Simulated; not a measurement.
Isomers of CH3ClF2Si, relaxed with PBE0-D4/def2-TZVP; electronic energies, one conformer each and not always the lowest. Functionals use def2-TZVPP; CBS adds triple-zeta CCSD(T) − MP2 to the MP2 limit of def2-TZVPP and def2-QZVPP.

(1) Order them by energy at frozen-core CCSD(T)/CBS, lowest first. (Best estimate.)
A. `FC[SiH](F)Cl`
B. `FC(F)([SiH3])Cl`
C. `F[SiH2]C(F)Cl`
D. `C[Si](F)(F)Cl`

(2) How do r2SCAN-D4, ωB97M-V, B3LYP-D4, PBE-D4 place them (kJ/mol, against `C[Si](F)(F)Cl`)? (Estimate.)

Answers

(1) D (0.0 kJ/mol), A (283.7 kJ/mol), C (449.8 kJ/mol), B (635.2 kJ/mol).

(2) Computed: 
```
           isomer  r2SCAN-D4  ωB97M-V  B3LYP-D4  PBE-D4
`FC(F)([SiH3])Cl`      617.6    618.8     611.4   582.4
  `F[SiH2]C(F)Cl`      447.5    444.2     434.9   421.2
   `FC[SiH](F)Cl`      281.8    278.0     272.0   264.0
```

B3LYP here is the variant with VWN-RPA as its local correlation; programs differ in this.

Wall-clock times of runs on species here: CCSD(T)/def2-TZVPP single point (4 runs), 46 to 96 s each. They ran on 4 threads of Arm Neoverse V1 or Intel Xeon Platinum 8488C. Shared hosts; development build.
